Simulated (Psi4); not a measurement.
Here is a job for Psi4.
```
memory 2 GB

molecule {
-1 1
  N    -0.01597523   -0.02962172    1.38373483
  C     0.01557545   -0.06582818   -1.36989980
  C    -0.00521036    1.10543325    0.69612625
  C    -0.01054599   -1.15662589    0.66382466
  C     0.00511221   -1.33380566   -0.73772362
  C     0.01077742    1.14303371   -0.68694833
  H     0.02830252   -0.02508551   -2.46852276
  H    -0.00972220    2.02524692    1.29071120
  H    -0.02017221   -2.05150868    1.30507188
  H     0.01916619    2.10545597   -1.20567905
}

set basis sto-3g
set puream false

energy('ccsd')
print_variables()
```

Problem. Predict the coupled-cluster correlation energy (without the perturbative part) from CCSD/STO-3G run with Psi4.

Solution. -0.3937 Eh

Problem. Give the number of basis functions at the level CCSD/STO-3G.

Solution. 34

Problem. What is the computed MP2 correlation energy (CCSD/STO-3G)?

Solution. -0.3346 Eh

A gas-phase anion may not be bound at this level; its values then depend on the basis.
